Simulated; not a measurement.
Reactions of CH6BFSn, SMILES `[BH2][SnH2][CH2]F`.

Isolated molecules relaxed with PBE0-D4/def2-TZVP; ΔE leaves out vibrations. CBS: MP2 limit from def2 TZ/QZ plus the TZ coupled-cluster correction, frozen cores. This one scheme is used for every species. Functionals use def2-TZVPP. Elements past krypton have def2 core potentials. For Sn outer-core shells are correlated without core-valence functions, which leaves a few kJ/mol of doubt a bond. One conformer a species, not always the lowest. Close contacts that the SMILES don't draw, and that count in the energies: Cl···B 2.10 Å in `[BH2][SnH2][CH2]Cl`.

```json
{"reaction": "`[BH2][SnH2][CH2]F` + HCl → `F[CH2][SnH2][Cl]` + BH₃", "CCSD(T)/CBS(def2) (kJ/mol)": "-99"}
{"reaction": "`[BH2][SnH2][CH2]F` + `CC(C)C` → `BCC(C)C` + `F[CH2][SnH3]`", "CCSD(T)/CBS(def2) (kJ/mol)": "-7"}
{"reaction": "`[BH2][SnH2][CH2]F` + H₂S → `F[CH2][SnH2][SH]` + BH₃", "CCSD(T)/CBS(def2) (kJ/mol)": "?"}
{"reaction": "`[BH2][SnH2][CH2]F` + `C#C` → `[BH2][SnH2][C]#C` + `CF`", "CCSD(T)/CBS(def2) (kJ/mol)": "-56"}
{"reaction": "`[BH2][SnH2][CH2]F` + `BF` → `[BH2][SnH2][BH]F` + `CF`", "CCSD(T)/CBS(def2) (kJ/mol)": "-23"}
{"reaction": "`[BH2][SnH2][CH2]F` + HCl → `[BH2][SnH2][CH2]Cl` + H–F", "CCSD(T)/CBS(def2) (kJ/mol)": "-57"}
{"reaction": "`[BH2][SnH2][CH2]F` + `OB(F)CF` → `BCB(O)F` + `F[CH2][SnH2][F]`", "CCSD(T)/CBS(def2) (kJ/mol)": "-182"}
{"reaction": "`[BH2][SnH2][CH2]F` + `B1N[SiH2]1` → `BN1B[SiH2]1` + `F[CH2][SnH3]`", "CCSD(T)/CBS(def2) (kJ/mol)": "?"}
{"reaction": "`[BH2][SnH2][CH2]F` + H₂O → `[BH2][SnH2][OH]` + `CF`", "CCSD(T)/CBS(def2) (kJ/mol)": "-49"}
{"reaction": "`[BH2][SnH2][CH2]F` + `B1CO1` → `BB1CO1` + `F[CH2][SnH3]`", "CCSD(T)/CBS(def2) (kJ/mol)": "?"}
```

Task: Fill in the missing values. (An estimate is asked.)

Result: the program gave: `[BH2][SnH2][CH2]F` + H₂S → `F[CH2][SnH2][SH]` + BH₃: -69.9 kJ/mol; `[BH2][SnH2][CH2]F` + `B1N[SiH2]1` → `BN1B[SiH2]1` + `F[CH2][SnH3]`: -96.9 kJ/mol; `[BH2][SnH2][CH2]F` + `B1CO1` → `BB1CO1` + `F[CH2][SnH3]`: -5.0 kJ/mol.

Largest T1 diagnostic: 0.016, for `BB1CO1`.

Wall-clock times of runs on species here (2 to 16 atoms): PBE0-D4/def2-TZVPP single point (25 runs), 0.15 to 3.7 s each; PBE0-D4/def2-TZVP relaxation (25 runs), 0.6 to 76 s each; CCSD(T)/def2-TZVPP single point (25 runs), 0.25 s to 16 min each; PBE0-D4/def2-TZVP vibrational analysis (23 runs), 0.8 s to 4.3 min each. They ran on 2 to 4 threads of various AMD EPYC, Arm Neoverse and Intel Xeon processors (where recorded). Some hosts were shared with other jobs. The program was a development build.
